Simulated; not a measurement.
Species: C2H6F2Si, charge 0, multiplicity 1. 
Structure (B3LYP-D3(BJ)/def2-TZVP minimum search):
```xyz
11

Si     0.0009     0.0310    -0.0062
F      0.0726     1.2283     1.0557
F     -0.0176     0.7265    -1.4492
C     -1.5897    -0.8810     0.2337
C      1.5371    -0.9873     0.1424
H     -2.4411    -0.2061     0.1292
H     -1.6335    -1.3313     1.2275
H     -1.6958    -1.6782    -0.5048
H      1.6080    -1.4415     1.1328
H      1.5457    -1.7885    -0.5995
H      2.4249    -0.3716    -0.0129
```

Quantity: atomisation energy (electronic, to ground-state atoms); the coupled-cluster value holds the core correlation from cc-pwCVTZ, in kcal/mol. Valence correlation only, unless marked. Open shells are spin-unrestricted. No spin-orbit coupling. No relativistic terms. CBS marks a two-point X^-3 extrapolation of the correlation energy; Hartree-Fock from the larger set.

Level to compare with: CCSD(T)/CBS(aug-cc-pV(T+d)Z,aug-cc-pV(Q+d)Z) plus the core term, 1065.9 kcal/mol. It is a level with limits of its own, and the differences hold the functionals' basis error too.

**Question.** Rank these functionals by how close they come to CCSD(T)/CBS(aug-cc-pV(T+d)Z,aug-cc-pV(Q+d)Z), closest first: r2SCANh/def2-TZVPD; BHLYP/def2-TZVPD; BLYP/def2-TZVPD.

**Answer.** r2SCANh/def2-TZVPD (hybrid meta-GGA, 1053.1 kcal/mol, difference -12.8), BLYP/def2-TZVPD (GGA, 1039.4 kcal/mol, difference -26.5), BHLYP/def2-TZVPD (global hybrid, 1025.1 kcal/mol, difference -40.8)
